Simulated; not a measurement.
The numbers below are computed, except where a source is named.
Species: H. Configuration: 1s1.

Level of theory: scalar-relativistic Kohn-Sham, r2SCAN, spin-unpolarised, spherical densities, finite nucleus; meta-GGA in the generalised Kohn-Sham scheme; Gaussian nuclear charge, rms radius 0.8783 fm; without spin polarisation the odd electron is poorly described (a radial shooting solver on a logarithmic mesh with Libxc functionals).

Energy parts (eV):
total: -12.323
kinetic: 12.003
electron-nucleus: -25.540
Hartree: 7.867
exchange-correlation: -6.653

Orbitals (lengths in bohr, moments of r in powers of bohr; r(max) is where P^2 peaks; r(90%) holds 90 % of the orbital's charge):
| orbital | occ. | eigenvalue (eV) | <1/r> | <r^2> | r(90%) | r(max) |
|---|---|---|---|---|---|---|
| 1s | 1 | -6.6505 | 0.9386 | 3.627 | 2.94 | 1.041 |

The highest occupied level is 1s at -6.650 eV. Summed over all electrons, <r^2> = 3.627 bohr^2, which gives a Langevin (diamagnetic) susceptibility term of -2.87 x 10^-6 cm^3/mol. The electron density at the nucleus is 0.2837 e/bohr^3 (large components only). The density falls to 0.001 e/bohr^3 at r = 3.00 bohr.

Run on one thread of a shared host, so times are rough (Arm Neoverse N1): 0.08 s of CPU time, 0.08 s wall, 22 iterations on 2208 mesh points.
